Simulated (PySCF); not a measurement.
What settings do to a single point of [Pb(BH4)3]−

The sound run of [Pb(BH4)3]− (singlet) uses PySCF 2.14.0, RKS PBE, Pb def2-SVP with ECP60, B def2-SVP, H def2-SVP; non-relativistic Hamiltonian with scalar-relativistic core potentials where named; density fitting; no spin-orbit coupling, grid (50, 194), threshold 1e-8 Eh and 55 cycles, at the relaxed geometry:

```xyz
16

Pb    0.0000    0.0000    0.1172
B     2.5550    0.0160   -0.6477
H     3.5361    0.0245   -1.3965
H     2.6022   -0.9069    0.1845
H     1.5882   -0.1978   -1.4590
H     2.4044    1.1220   -0.0936
B    -1.2913    2.2047   -0.6477
H    -1.7892    3.0501   -1.3965
H    -0.5157    2.7070    0.1845
H    -0.6228    1.4744   -1.4590
H    -2.1739    1.5212   -0.0936
B    -1.2637   -2.2207   -0.6477
H    -1.7469   -3.0746   -1.3965
H    -2.0865   -1.8001    0.1845
H    -0.9654   -1.2766   -1.4590
H    -0.2305   -2.6433   -0.0936
```

There Pb1 has a Mulliken charge of 0.42 e and the dipole about the centre of mass is 4.21 D. Each run below changes one thing and starts from free metal ions and neutral atoms unless it says otherwise; with 55 cycles, smearing, a level shift and second-order steps follow where DIIS fails, and their cycles count. Energy shifts count from the sound run.

```tsv
change	outcome	cycles	energy shift (eV)	largest force component (eV/Å)	charge on Pb1 (e)	dipole about the centre of mass (D)
H16 put 1.1 Å from Pb1, limit 81 cycles	converged	12	12.36	41.93	0.61	4.27
threshold 1e-06	converged	7	0.0000	0.01	0.42	4.23
charge changed by +4, spin kept, limit 70 cycles	not converged	70	–	–	–	–
all coordinates × 1.12	converged	11	2.59	1.79	0.64	5.39
start from a density of up to 30 smeared cycles (not counted)	converged	7	0.0000	0.01	0.42	4.21
```

(1) How does the run with this change end: grid (30, 86)?

Unsound on purpose, so not properties of the compound: H16 put 1.1 Å from Pb1, limit 81 cycles.

Forces carry noise of the integration grid, about 0.01 to 0.03 eV/Å.

## Answers

(1) outcome converged, cycles 9, energy shift (eV) 0.0236, largest force component (eV/Å) 0.03, charge on Pb1 (e) 0.42, dipole about the centre of mass (D) 4.21.

Timing: 8 timed runs behind this (inputs of 16 atoms; 1 unconverged or failed) lasted 4.6 to 84 s of wall time each (median 7.8 s), on 2 threads of Arm Neoverse V2. The hosts were shared, so the times are rough.
